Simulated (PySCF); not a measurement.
Input for PySCF:
```python
from pyscf import gto, scf, dft

mol = gto.Mole()
mol.atom = '''
    C    -0.02614715   -0.68564880   -0.01471818
    C     0.00914777    0.78429993    0.01653914
    H     0.98817534   -1.11000404   -0.01568722
    H    -0.53087951   -1.08690884    0.86435588
    H    -0.52155198   -1.05009079   -0.91400379
    H     0.10921562    1.30609826    0.94783358
    H     0.05703688    1.34899869   -0.89342413
'''
mol.basis = '6-31g'
mol.spin = 1
mol.verbose = 4
mol.build()

mf = dft.UKS(mol)
mf.xc = 'm06'
mf.kernel()
```

Task: What does this run give for the total energy, number of basis functions, Mulliken (on the basis functions themselves) charges in atom order, <S^2>, HOMO energy?

Result: 
```
Quantity                                                                                                                      Value
------------------------------------------------------------------  ---------------------------------------------------------------
total energy                                                                                                            -79.0662 Eh
number of basis functions                                                                                                        28
Mulliken (on the basis functions themselves) charges in atom order  C1 -0.52, C2 -0.31, H3 0.18, H4 0.17, H5 0.17, H6 0.15, H7 0.15
<S^2>                                                                                                                         0.755
HOMO energy                                                                                                                -5.33 eV
```

These values belong to the state on which the SCF converged, which isn't shown to be the lowest.
